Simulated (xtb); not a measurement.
xtb input:

```bash
xtb mol.xyz --gfn 1 --opt tight --chrg 1 --uhf 0
```
mol.xyz:
```
2

Zn    -0.00000000    -0.00000000    -0.04961585
H      0.00000000     0.00000000     1.48847542
```

Problem. Predict the final energy.

Solution. -0.82221 Eh (GFN1-xTB).
